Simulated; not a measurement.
C10H28In2N2⁺, that is (Et2In-mu-NHMe)2 with one electron fewer. Total charge 1; doublet. Geometry PBE-D4/def2-SVP, that of the neutral singlet; atoms count from 1.

Cartesian coordinates in Å:
```
In -1.050 -1.401 0.421
C -3.037 -0.872 1.210
C -3.263 0.641 1.290
C 0.101 -3.238 0.053
C 0.289 -4.148 1.270
N -0.776 -0.113 -1.433
C -0.337 -0.791 -2.660
In 0.695 1.320 -0.459
C -0.407 3.203 -0.137
C -1.389 3.551 -1.261
C 2.674 0.768 -1.247
C 3.863 1.425 -0.539
N 0.400 0.055 1.408
C 1.598 -0.517 2.033
H -3.149 -1.344 2.209
H -3.795 -1.353 0.557
H -4.274 0.901 1.674
H -2.534 1.140 1.964
H -3.164 1.137 0.301
H -0.400 -3.783 -0.775
H 1.083 -2.906 -0.350
H 0.891 -5.054 1.032
H 0.812 -3.630 2.102
H -0.680 -4.507 1.677
H -1.653 0.391 -1.627
H -0.143 -0.086 -3.500
H 0.612 -1.334 -2.473
H -1.071 -1.545 -3.026
H -0.941 3.095 0.831
H 0.334 4.018 0.004
H -2.159 2.762 -1.406
H -1.943 4.495 -1.062
H -0.878 3.681 -2.239
H 2.680 1.006 -2.332
H 2.734 -0.340 -1.177
H 4.840 1.106 -0.967
H 3.830 2.533 -0.609
H 3.894 1.175 0.543
H -0.109 0.613 2.107
H 1.363 -1.195 2.886
H 2.301 0.258 2.417
H 2.161 -1.120 1.291
```

In the def2 sets In takes a core potential; there is no spin–orbit coupling. Single mean-field runs in def2-TZVP are fitted with def2-universal-jkfit.

(1) Estimate the Mulliken populations of the heavy atoms from the PBE0/def2-TZVP orbitals of the program.

(2) Where does the spin sit?

(3) And the Mayer bond orders between bonded heavy atoms (over 0.3)?

Answers

(1) 
```csv
atom,charge (e),spin (α − β)
In1,0.78,-0.01
C2,-0.40,0.14
C3,-0.38,0.00
C4,-0.43,0.03
C5,-0.38,0.00
N6,-0.59,0.29
C7,-0.30,-0.01
In8,0.77,-0.01
C9,-0.40,0.12
C10,-0.39,0.00
C11,-0.44,0.05
C12,-0.38,0.00
N13,-0.57,0.31
C14,-0.32,-0.01
```
Mulliken values and Mayer orders depend strongly on the basis.

(2) Summed by element: In -0.02, C 0.31, N 0.60, H 0.11, of 1 unpaired in all. Largest on single atoms: N13 0.31, N6 0.29, C2 0.14.

(3) In1–C2 0.81 (2.20 Å); In1–C4 0.91 (2.20 Å); In1–N6 0.45 (2.27 Å); In1–N13 0.44 (2.28 Å); C2–C3 1.00 (1.53 Å); C4–C5 1.00 (1.53 Å); N6–C7 0.99 (1.47 Å); N6–In8 0.45 (2.27 Å); In8–C9 0.81 (2.21 Å); In8–C11 0.86 (2.20 Å); In8–N13 0.45 (2.27 Å); C9–C10 1.01 (1.53 Å); C11–C12 1.01 (1.53 Å); N13–C14 0.99 (1.47 Å).
